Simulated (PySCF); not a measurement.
All values below come from TPSSh-D3(BJ)/def2-TZVP // PBE-D3(BJ)/def2-SVP run with PySCF 2.14.0. All species are isolated molecules in the gas phase. 

Reference species: [Y(CH3)3] (neutral, multiplicity 1).

```json
{
 "coordination_number": "3",
 "LUMO": "-1.98 eV",
 "HOMO": "-5.67 eV"
}
```

Changed species: [Y(Br)3] (3 of 3 CH3 replaced by Br; the reference has 0 of 3 CH3 replaced by Br).

Problem. What does the change do to the coordination number, LUMO and HOMO?

Solution. the coordination number is nearly the same; the LUMO decreases by 1.24 eV, to -3.22 eV; the HOMO falls by 2.19 eV, to -7.86 eV.
